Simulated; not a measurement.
Values are calculated unless marked as measured or tabulated.
Rn, configuration [Rn]. Level of theory: Dirac Kohn-Sham, PBE, spin-unpolarised, spherical densities, finite nucleus; Fermi nuclear charge, rms radius 5.6915 fm (a radial shooting solver on a logarithmic mesh with Libxc functionals).

Normalised radial functions P(r) = r R(r) (large component), r in bohr:

r	5p3/2
0.001965	0.0075
0.002663	0.0130
0.003638	0.0225
0.004931	0.0378
0.006683	0.0622
0.009057	0.0996
0.01227	0.1530
0.01664	0.2220
0.02255	0.2963
0.03056	0.3474
0.04141	0.3243
0.05612	0.1701
0.07667	-0.1296
0.1039	-0.4244
0.1408	-0.4470
0.1909	-0.0209
0.2587	0.5668
0.3506	0.6394
0.4751	-0.0852
0.6439	-0.9877
0.8727	-1.2500
1.183	-0.8341
1.603	-0.3258
2.19	-0.0691
2.968	-0.0077
4.022	-0.0004
5.451	0.0000
7.387	0.0000

5p3/2: eigenvalue -118.87 eV, 3 radial nodes at r = 0.0679, 0.193, 0.463 bohr, <r> = 0.896 bohr, 90 % of the charge inside 1.28 bohr.

The run behind this took 0.19 s on one thread (processor not recorded).
